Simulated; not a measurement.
Results of a calculation; reference values are marked as such.
Problem. Valence configurations of the fermium ion Fm+ (all share [Rn]). Code: a radial shooting solver on a logarithmic mesh with Libxc functionals. Model: Dirac Kohn-Sham, BLYP, spin-unpolarised, spherical densities, point nucleus; open shells fill j = l - 1/2 first. Order these by energy: 5f12 7s0.5 7p0.5; 5f11 7s2; 5f12 7p1; 5f11 7s1 7p1; 5f11 6d1 7s1; 5f9 6d2 7s2; 5f12 6d1; 5f13; 5f11 7s1.5 7p0.5; 5f12 7s1.

Solution. From the lowest, in eV above it: 5f12 7s1 0.000; 5f13 0.991; 5f12 7s0.5 7p0.5 1.810; 5f11 7s2 2.919; 5f12 6d1 3.119; 5f12 7p1 3.652; 5f11 7s1.5 7p0.5 4.962; 5f11 6d1 7s1 5.296; 5f11 7s1 7p1 7.037; 5f9 6d2 7s2 23.990. NIST lists [Rn] 5f12 7s1 as the ground configuration; this level of theory agrees among the configurations tried. The energies are those of spherical spin-averaged densities, not of single terms.

Cost: 10 timed runs behind this took 0.29 to 0.33 s of wall time each (median 0.31 s), on one thread (processor not recorded).
